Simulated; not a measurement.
Correlation energies from several functionals, in hartree. Species: Xe3+ [Kr] 4d10 5s2 5p3; Pr49+ [Ne]; Cu+ [Ar] 3d10; Mg [Ne] 3s2; O+ [He] 2s2 2p3. Calculated with a radial shooting solver on a logarithmic mesh with Libxc functionals: non-relativistic Kohn-Sham, r2SCAN, spin-polarised, spherical densities, point nucleus; meta-GGA in the generalised Kohn-Sham scheme. Every spin shell is full or empty, so the densities are truly spherical. Functionals are evaluated on that one density, not self-consistently.

functional     Xe3+     Pr49+      Cu+        Mg        O+
PW92        -5.0067   -1.3553  -2.5158  -0.88776  -0.45932
PZ          -5.0035   -1.3612  -2.5112  -0.88516  -0.45221
Wigner      -2.6781  -0.55872  -1.4926  -0.60467  -0.27342
Chachiyo    -4.9418   -1.3490  -2.4768  -0.87063  -0.44424
PBEsol      -3.1533  -0.53701  -1.5212  -0.48420  -0.22664
LYP         -2.6252  -0.49524  -1.3509  -0.46010  -0.20688
P86         -3.1632  -0.84397  -1.5046  -0.46405  -0.20607
PW91        -3.0172  -0.55750  -1.4428  -0.44964  -0.20931
AM05        -4.6732   -1.2289  -2.3165  -0.79849  -0.41019
revTPSS     -2.8195  -0.45626  -1.3531  -0.42793  -0.20125
SCAN        -2.7809  -0.43841  -1.3414  -0.41014  -0.18903
r2SCAN      -2.7981  -0.44325  -1.3478  -0.41317  -0.19026
B95         -3.4284  -0.73863  -1.5870  -0.46950  -0.20804
Tao-Mo      -2.6961  -0.41211  -1.2666  -0.36974  -0.16180

Cost: 5 timed runs behind this took 0.08 to 0.18 s of wall time each (median 0.12 s), on one thread (processor not recorded).
